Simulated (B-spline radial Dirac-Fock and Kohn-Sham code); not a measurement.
**Characteristic X-ray lines: Hs⁷⁹⁺**

System: Hs⁷⁹⁺ in the configuration [Ar] 3d10 4s1 (predicted ground configuration).

Method: Dirac-Fock ΔSCF + Breit + QED. Computed with a radial atomic solver. A line energy is the difference of two single-hole energies; the list is a selection of electric-dipole transitions between resolved j subshells. Correlation and solid-state effects are left out.

| line | energy (eV) | wavelength (Å) |
| --- | --- | --- |
| K-M3 | 166916.6 | 0.074279 |
| K-M2 | 164699.4 | 0.075279 |
| K-L3 | 148221.2 | 0.083648 |
| K-L2 | 139448.6 | 0.088910 |
| L2-N1 | 32239.7 | 0.38457 |
| L1-M3 | 28487.4 | 0.43523 |
| L2-M4 | 28120.2 | 0.44091 |
| L1-M2 | 26270.2 | 0.47196 |
| L3-N1 | 23467.1 | 0.52833 |
| L3-M5 | 19748.8 | 0.62780 |
| L3-M4 | 19347.6 | 0.64083 |
